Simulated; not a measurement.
Frontier orbitals of C2H6As2, SMILES `C=C[AsH][AsH2]`.

Total charge 0; spin multiplicity 1. Correlated methods include outer-core shells of As, which these sets cover unevenly. Scalar relativity is left out up to krypton. The structure was optimised at the PBE0-D4/def2-TZVP level. It is one conformer, not always the lowest. Basis def2-TZVPP, the Gaussian-basis code of the program.

| functional | HOMO (eV) | LUMO (eV) | gap (eV) |
| --- | --- | --- | --- |
| LDA (SPW92) | -6.12 | -1.90 | 4.22 |
| PBE | -5.96 | -1.66 | 4.30 |
| BLYP | -5.78 | -1.52 | 4.26 |
| PBE0 | -6.94 | -0.79 | 6.15 |
| r2SCAN0 | -7.10 | -0.72 | 6.38 |
| ωB97M-V | -8.92 | 1.12 | 10.04 |

Against PBE, PBE0 changes HOMO and LUMO by −0.98 and +0.87 eV, ωB97M-V by −2.96 and +2.78 eV. A gap of 4.30 eV thus becomes 10.04 eV for the same molecule, so an orbital gap means little without its functional. A positive LUMO is unbound and depends on the basis.

Wall times of runs on this molecule (10 atoms): PBE0-D4/def2-TZVPP single point, 4.2 s; B97M-V/def2-TZVPP single point, 12 s; PBE0-D4/def2-TZVP relaxation, 50 s; PBE0-D4/def2-TZVP vibrational analysis, 3.2 min. They ran on 4 threads (processor not recorded). The program was a development build.
